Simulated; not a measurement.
Correlation energies from several functionals, in hartree. Species: Cu+ [Ar] 3d10; Cd+ [Kr] 4d10 5s1; Al+ [Ne] 3s2. Method: non-relativistic Kohn-Sham, LDA (Slater exchange, Perdew-Wang correlation), spin-polarised, spherical densities, point nucleus; computed with a radial shooting solver on a logarithmic mesh with Libxc functionals. Every spin shell is full or empty, so the densities are truly spherical. Functionals are evaluated on that one density, not self-consistently.

functional      Cu+      Cd+       Al+
PW92        -2.5134  -4.5067  -0.93042
VWN5        -2.5254  -4.5268  -0.93481
PZ          -2.5089  -4.5042  -0.92800
Chachiyo    -2.4744  -4.4466  -0.91308
PBE         -1.3253  -2.5083  -0.42195
LYP         -1.3502  -2.3929  -0.48179
P86         -1.5011  -2.8390  -0.47979
PW91        -1.4392  -2.7103  -0.46531
AM05        -2.3138  -4.1967  -0.83711
TPSS        -1.3284  -2.5089  -0.42664
SCAN        -1.3411  -2.5063  -0.42628
r2SCAN      -1.3479  -2.5202  -0.42978
B95         -1.5846  -3.0494  -0.49467
Tao-Mo      -1.2629  -2.4222  -0.38208

Cost: 3 timed runs behind this needed 0.09 to 0.18 s of wall time each, on one thread (processor not recorded).
